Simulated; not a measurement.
The numbers below are computed, except where a source is named.
Q: Mt-, 110 electrons, occupied as [Rn] 5f14 6d8 7s2. Code: a radial shooting solver on a logarithmic mesh with Libxc functionals. Model: scalar-relativistic Kohn-Sham, LDA (Slater exchange, VWN5 correlation), spin-unpolarised, spherical densities, finite nucleus; Fermi nuclear charge, rms radius 6.02 fm (estimated from 0.836 A^(1/3) + 0.57 fm); hard spherical wall at 20 bohr. Some entries of the table are withheld. Estimate them.

| orbital | occ. | eigenvalue (eV) | <r^2> (bohr^2) | <r> (bohr) |
|---|---|---|---|---|
| 1s | 2 | (1) | 0.0001550 | 0.01034 |
| 2s | 2 | -35809.64 | 0.002262 | 0.04338 |
| 2p | 6 | (2) | 0.002287 | 0.04307 |
| 3s | 2 | -9512.222 | 0.01466 | 0.1129 |
| 3p | 6 | -7269.917 | 0.01722 | 0.1217 |
| 3d | 10 | -5824.196 | 0.01464 | 0.1120 |
| 4s | 2 | -2662.169 | (3) | 0.2411 |
| 4p | 6 | -1935.563 | 0.08182 | 0.2685 |
| 4d | 10 | -1385.373 | 0.08821 | (4) |
| 4f | 14 | -862.3226 | 0.08043 | 0.2640 |
| 5s | 2 | -660.9754 | (5) | 0.4783 |
| 5p | 6 | -420.4630 | 0.3404 | 0.5507 |
| 5d | 10 | -222.9056 | 0.4428 | 0.6251 |
| 6s | 2 | -104.2243 | 1.112 | 0.9988 |
| 6p | 6 | -42.7949 | 1.784 | 1.260 |
| 5f | 14 | -41.9299 | 0.7057 | 0.7758 |
| 7s | 2 | -1.4301 | 9.915 | (6) |
| 6d | 8 | 1.4398 | 6.059 | 2.177 |
| 7p | 0 | 2.4653 | 166.3 | 12.48 |
| 7d | 0 | 2.8671 | 193.2 | 13.64 |
| 6f | 0 | 3.3383 | 207.0 | 14.19 |

A: 
(1) 1s eigenvalue (eV): -178334.1
(2) 2p eigenvalue (eV): -27440.98
(3) 4s <r^2> (bohr^2): 0.06564
(4) 4d <r> (bohr): 0.2772
(5) 5s <r^2> (bohr^2): 0.2558
(6) 7s <r> (bohr): 2.916

Timing: the calculation behind this took 0.25 s on one thread (processor not recorded).
